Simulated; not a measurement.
`C[N]=[W]([F])([Cl])([Cl])[Cl]` and `C[N]=[Mo]([F])([Cl])([Cl])[Cl]` differ in one element.

PBE0-D4/def2-TZVP geometries, multiplicity 1.

Elements past krypton have def2 core potentials.

| property | `C[N]=[W]([F])([Cl])([Cl])[Cl]` |
| --- | --- |
| size of the dipole moment (B3LYP/def2-TZVPP) / D | 3.87 |
| LUMO energy (PBE/def2-TZVPP) / eV | -4.53 |
| HOMO energy (PBE0/def2-TZVPP) / eV | -8.62 |
| HOMO–LUMO gap (B3LYP/def2-TZVPP) / eV | 4.30 |
| LUMO energy (ωB97M-V/def2-TZVPP) / eV | -1.80 |
| size of the dipole moment (PBE/def2-TZVPP) / D | 3.74 |

**Question.** Give the same properties after the change, and the shifts. (Best estimate.)

**Answer.** The calculation gave: 
| property | `C[N]=[Mo]([F])([Cl])([Cl])[Cl]` | shift |
| --- | --- | --- |
| size of the dipole moment (B3LYP/def2-TZVPP) / D | 4.59 | 0.72 |
| LUMO energy (PBE/def2-TZVPP) / eV | -5.11 | -0.58 |
| HOMO energy (PBE0/def2-TZVPP) / eV | -8.54 | 0.08 |
| HOMO–LUMO gap (B3LYP/def2-TZVPP) / eV | 3.59 | -0.71 |
| LUMO energy (ωB97M-V/def2-TZVPP) / eV | -2.47 | -0.67 |
| size of the dipole moment (PBE/def2-TZVPP) / D | 4.38 | 0.64 |

With PBE0 the HOMO rises by 0.08 eV and the LUMO falls by 0.64 eV, so the gap narrows by about 0.72 eV. PBE moves the HOMO by 0.06 eV and ωB97M-V by 0.09 eV. Dipoles are sizes alone; their direction can turn.

B3LYP here is the variant with VWN-RPA as its local correlation; programs differ in this.

Wall times of runs on species here (10 atoms): PBE0-D4/def2-TZVPP single point (2 runs), 4.3 to 14 s each; B97M-V/def2-TZVPP single point (2 runs), 4.6 to 15 s each; PBE0-D4/def2-TZVP relaxation (2 runs), 72 to 77 s each; PBE0-D4/def2-TZVP vibrational analysis (2 runs), 1.9 to 2.1 min each. They ran on one NVIDIA H100 GPU, with 2 threads of AMD EPYC 7R13. The hosts and some GPUs were shared, and the program was a development build.
